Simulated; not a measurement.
Coulomb parameter of the 6d shell of the bohrium ion Bh3+ in the model configuration [Rn] 5f14 6d3 7s1, as a second difference U = [E(n + 1) + E(n - 1) - 2 E(n)] / (1)^2 with all orbitals relaxed. "Bare": the charge of the atom changes with n. "Screened": the 7s shell takes up the change at fixed total charge, which measures U(6d,6d) + U(7s,7s) - 2 U(6d,7s). All-electron calculation, Dirac Kohn-Sham, PBE, spin-unpolarised, spherical densities, finite nucleus; open shells are shared between the two j in proportion to 2j + 1; Fermi nuclear charge, rms radius 5.97 fm (estimated from 0.836 A^(1/3) + 0.57 fm). Program: a radial shooting solver on a logarithmic mesh with Libxc functionals.

start: configuration [Rn] 5f14 6d3 7s1; E - E(n) (eV) 0.000
bare +1: configuration [Rn] 5f14 6d4 7s1; E - E(n) (eV) -26.842
bare -1: configuration [Rn] 5f14 6d2 7s1; E - E(n) (eV) 37.912
screened +1: configuration [Rn] 5f14 6d4; E - E(n) (eV) 0.047
screened -1: configuration [Rn] 5f14 6d2 7s2; E - E(n) (eV) 0.404

U(bare) = 11.071 eV, U(screened by 7s) = 0.451 eV.

Timing: 5 timed runs behind this took 0.15 to 0.16 s of wall time each (median 0.15 s), on one thread (processor not recorded).
